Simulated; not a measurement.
Reaction (formal exchange of groups at a Zn–S bond): `[ZnH][S][GaH2]` + `BOC` → `CO[BH][ZnH]` + `[SH][GaH2]`

Computed with an electronic-structure code on PBE0-D4/def2-TZVP structures; ΔE is electronic, products minus reactants. CCSD(T)/CBS is the MP2 limit (def2-TZVPP, def2-QZVPP) plus CCSD(T) − MP2 in def2-TZVPP, frozen cores. DFT in def2-TZVPP. B3LYP here is the variant with VWN-RPA as its local correlation; programs differ in this. HSE06 is defined as in plane-wave codes. For Ga outer-core shells are correlated without core-valence functions, which leaves a few kJ/mol of doubt a bond. Scalar relativity is left out up to krypton. One conformer a species, not always the lowest.

`[ZnH][S][GaH2]`:

```xyz
6

Zn   -1.748    0.573    0.260
S    -0.517    0.221   -1.493
Ga    1.243   -0.402   -0.338
H    -2.634    0.828    1.481
H     1.135   -0.418    1.229
H     2.520   -0.801   -1.139
```

`BOC`:

```xyz
8

B     0.099   -0.863    1.033
O     0.476   -0.518   -0.205
C    -0.025    0.633   -0.854
H    -0.692   -0.184    1.636
H     0.583   -1.857    1.489
H    -0.730    1.173   -0.216
H     0.812    1.287   -1.107
H    -0.524    0.330   -1.776
```

`CO[BH][ZnH]`:

Cartesian coordinates in Å:
```
C -0.180 0.487 -1.571
O 0.055 -0.358 -0.459
B 0.019 0.090 0.811
Zn 0.388 -1.278 2.348
H 0.703 0.479 -2.214
H -1.028 0.097 -2.137
H -0.391 1.510 -1.247
H -0.228 1.268 0.965
H 0.662 -2.292 3.505
```

`[SH][GaH2]`:

```xyz
5

S    -0.836    0.777   -1.117
Ga    0.260    0.000    0.624
H    -0.634   -0.310   -1.878
H     0.316    0.955    1.854
H     0.894   -1.422    0.518
```

```
             level  ΔE (kJ/mol)  difference from CCSD(T)/CBS
       LDA (SPW92)        124.9                        -17.3
           PBE0-D4        134.2                         -8.0
          B3LYP-D4        132.6                         -9.6
        r2SCANh-D4        140.2                         -2.0
        r2SCAN0-D4        143.2                          1.0
          HSE06-D4        134.6                         -7.6
            B2PLYP        136.6                         -5.6
               PBE        123.6                        -18.6
              PBE0        132.8                         -9.4
      MP2/def2-SVP        143.3                          1.1
     HF/def2-TZVPP        154.3                         12.1
    MP2/def2-TZVPP        143.7                          1.5
SCS-MP2/def2-TZVPP        141.0                         -1.2
   CCSD/def2-TZVPP        136.3                         -5.9
CCSD(T)/def2-TZVPP        135.6                         -6.6
     MP2/CBS(def2)        150.3                          8.1
       CCSD(T)/CBS        142.2                            0
```

Largest T1 diagnostic among the species: 0.016.

Leaving LDA and LC-ωPBE aside and taking each functional with its dispersion term where it has one, the values, not all of them listed here, spread over 21.4 kJ/mol, from revPBE-D4 to BHLYP-D4. From BLYP to BHLYP (50 % exact exchange), in def2-TZVPP and without D4, ΔE moves by +18.8 kJ/mol. At CCSD(T), def2-SVP lies −7.6 kJ/mol from the extrapolated value and def2-TZVPP −6.6 kJ/mol.

Wall-clock times of runs on species here (5 to 9 atoms): CCSD(T)/def2-SVP single point (2 runs), 0.65 to 0.85 s each; PBE-D4/def2-TZVPP single point (4 runs), 0.9 to 1.9 s each; BHLYP-D4/def2-TZVPP single point (4 runs), 0.95 to 2.4 s each; r2SCANh-D4/def2-TZVPP single point (4 runs), 1.8 to 4 s each; MP2/def2-QZVPP single point (2 runs), 5 to 6.5 s each; PBE0-D4/def2-TZVP vibrational analysis (4 runs), 28 to 85 s each. They ran on 2 to 4 threads of various Arm Neoverse and Intel Xeon processors (where recorded). Some hosts were shared, so the times are rough. The program was a development build.
